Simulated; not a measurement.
A set of 12 reactions (group exchange), with CCSD(T)/CBS values in kJ/mol:

```csv
reaction,ΔE
`[TeH]C1=NC1` + `N[SiH2][AlH2]` → `N[SiH2][AlH][TeH]` + `C1=NC1`,-140.6
`BO/C(F)=C/C` + CH₃NH₂ → `BN` + `C/C=C(\F)OC`,-10.4
`BB(C)F` + `C#C/C=C/C` → `BB(F)/C=C/C` + `C#CC`,0.6
`BSB(O)Cl` + `CC(C)=O` → `BCC(C)=O` + `OB(S)Cl`,70.0
`Cl[SiH2]Cl` + `CS[Si](F)(Cl)Cl` → `F[Si](Cl)(Cl)S[SiH2]Cl` + `CCl`,49.2
`BO/C(F)=C/C` + `CCNC` → `BNCC` + `C/C=C(\F)OC`,-7.3
`[Cl][Hf]([Cl])([Cl])[SeH]` + `CC(O)CF` → `[OH][Hf]([Cl])([Cl])[SeH]` + `CC(Cl)CF`,1.3
`Cl[SiH2]Cl` + `CCNC` → `CNC[SiH2]Cl` + `CCl`,140.8
`CSC#N` + `CO[SiH](F)OC` → `CO[Si](F)(C#N)OC` + CH₃SH,-68.2
`FC[NH][AlH][SH]` + `FC[SiH3]` → `[SiH3][AlH][SH]` + `FCNCF`,90.3
`[NH2][GeH2][NH2]` + `OBO` → `[NH2][GeH2][B](O)O` + NH₃,29.1
`CN(C)CO` + `[F][SnH2][SH]` → `[CH3][SnH]([F])[SH]` + `CNCO`,-60.1
```

Computed with an electronic-structure code on PBE0-D4/def2-TZVP structures; ΔE is electronic, products minus reactants. CBS: MP2 limit from def2 TZ/QZ plus the TZ coupled-cluster correction, frozen cores. This one scheme is used for every species. Double bonds are as drawn, so ΔE can hold a change between cis and trans. Functionals use def2-TZVPP. def2 core potentials past Kr. For Ge, Hf, Se, Sn, Te outer-core shells are correlated without core-valence functions, which leaves a few kJ/mol of doubt a bond. Scalar relativity is left out up to krypton. Each species was taken in one conformer, which may not be the lowest.

Give the mean, mean absolute and largest difference (level minus CCSD(T)/CBS, kJ/mol) for: r2SCAN-D4, PBE0-D4, ωB97M-V, B2PLYP, r2SCAN, PBE0, HF/def2-TZVPP, MP2/def2-TZVPP, SCS-MP2/def2-TZVPP, CCSD/def2-TZVPP, HF/def2-QZVPP, MP2/def2-QZVPP, HF/CBS(def2), CCSD/CBS(def2). (An estimate is asked.)

The program gave:
```json
{"level": "r2SCAN-D4", "mean": "1.2", "mean absolute": "3.8", "largest": "10.8"}
{"level": "PBE0-D4", "mean": "-1.1", "mean absolute": "5.3", "largest": "-19.2"}
{"level": "ωB97M-V", "mean": "0.1", "mean absolute": "2.4", "largest": "6.8"}
{"level": "B2PLYP", "mean": "2.2", "mean absolute": "2.8", "largest": "7.1"}
{"level": "r2SCAN", "mean": "1.6", "mean absolute": "4.0", "largest": "11.7"}
{"level": "PBE0", "mean": "-0.2", "mean absolute": "4.8", "largest": "-19.4"}
{"level": "HF/def2-TZVPP", "mean": "3.0", "mean absolute": "7.7", "largest": "21.5"}
{"level": "MP2/def2-TZVPP", "mean": "2.3", "mean absolute": "2.8", "largest": "6.0"}
{"level": "SCS-MP2/def2-TZVPP", "mean": "2.4", "mean absolute": "3.0", "largest": "8.9"}
{"level": "CCSD/def2-TZVPP", "mean": "0.4", "mean absolute": "2.2", "largest": "5.2"}
{"level": "HF/def2-QZVPP", "mean": "3.5", "mean absolute": "8.2", "largest": "22.7"}
{"level": "MP2/def2-QZVPP", "mean": "2.3", "mean absolute": "3.0", "largest": "9.0"}
{"level": "HF/CBS(def2)", "mean": "3.6", "mean absolute": "8.2", "largest": "22.9"}
{"level": "CCSD/CBS(def2)", "mean": "0.1", "mean absolute": "1.7", "largest": "-3.1"}
```

The largest T1 diagnostic in the set is 0.014, for `BSB(O)Cl` (customary mark 0.02).

CCSD(T)/CBS is a level of theory with its own doubt, and the functionals carry their triple-zeta basis error, so these figures describe this set and don't rank the functionals.

Wall-clock times of runs on species here (4 to 14 atoms): PBE0-D4/def2-TZVPP single point (43 runs), 0.35 to 24 s each on 2 to 4 threads, plus one NVIDIA H100 GPU for 3 of the runs; B97M-V/def2-TZVPP single point (32 runs), 0.9 to 15 s each on 2 to 4 threads, plus one NVIDIA H100 GPU for one of the runs; wB97M-V/def2-TZVPP single point (43 runs), 1.1 to 57 s each on 2 to 4 threads, plus one NVIDIA H100 GPU for 3 of the runs; MP2/def2-QZVPP single point (36 runs), 4 to 41 s each on 2 to 4 threads, plus one NVIDIA H100 GPU for 4 of the runs; PBE0-D4/def2-TZVP relaxation (43 runs), 2.4 s to 2.5 min each on 2 to 4 threads, plus one NVIDIA H100 GPU for 4 of the runs; PBE0-D4/def2-TZVP vibrational analysis (31 runs), 7.5 s to 3.9 min each on 2 to 4 threads. They ran on various AMD EPYC, Arm Neoverse and Intel Xeon processors (where recorded). Some hosts and some GPUs were shared, and the program was a development build.
